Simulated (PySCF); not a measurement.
Geometries of 3 isomers of C2H6GaN, from PySCF 2.14.0, PBE0-D3(BJ)/def2-SVP geometry optimisation, gas phase. One conformer each, no zero-point energy, no frequencies.

Task: Which isomer lies lowest at this level?
A.
```xyz
10
angstrom
Ga     0.011   -0.008   -2.454
C      0.022   -0.007   -0.332
N      0.015   -0.008    0.829
C      0.012   -0.007    2.237
H     -1.023   -0.037    2.605
H      0.501    0.905    2.607
H      0.555   -0.887    2.609
H      1.571   -0.004   -2.711
H     -0.775    1.342   -2.695
H     -0.764   -1.365   -2.691
```
B.
```xyz
10
angstrom
C      2.544   -0.500    0.193
C      1.507    0.146    0.222
Ga    -0.187    1.116    0.240
N     -1.369   -0.578   -0.309
H      3.463   -1.059    0.174
H     -0.795    1.433    1.658
H     -0.461    2.060   -0.990
H     -2.366   -0.381   -0.383
H     -1.046   -0.939   -1.206
H     -1.240   -1.318    0.381
```
C.
```xyz
10
angstrom
C      2.223   -0.143   -0.065
C      0.794   -0.049    0.145
N     -0.343    0.025    0.311
Ga    -2.455    0.157    0.625
H      2.655    0.865   -0.152
H      2.429   -0.703   -0.988
H      2.691   -0.663    0.784
H     -2.912   -0.539   -0.717
H     -2.557    1.731    0.723
H     -2.524   -0.680    1.963
```

Result: C. That is `C(#[N+][GaH3-])C`, 12.9 kcal/mol below the next.

```csv
SMILES,atoms numbered as above,E (Eh),relative (kcal/mol),relative (kJ/mol),dipole (D)
CC#[N+][GaH3-],[CH3:1][C:2]#[N+:3][GaH3-:4],-2058.63692,0.0,0.0,7.63
C#[C][GaH2-][NH3+],[CH:1]#[C:2][GaH2-:3][NH3+:4],-2058.61642,12.9,53.8,5.33
[H][Ga]([H])([H])<-[C-]#[N+]C,–,-2058.60805,18.1,75.8,7.58
```

Time and hardware: 3 timed runs behind this (PBE0-D3(BJ)/def2-SVP geometry optimisation; inputs of 10 atoms) needed 17 to 77 s of wall time each, on one thread of Intel Xeon 6975P-C or Intel Xeon at 2.5 GHz (where recorded). Some hosts were shared with other jobs.
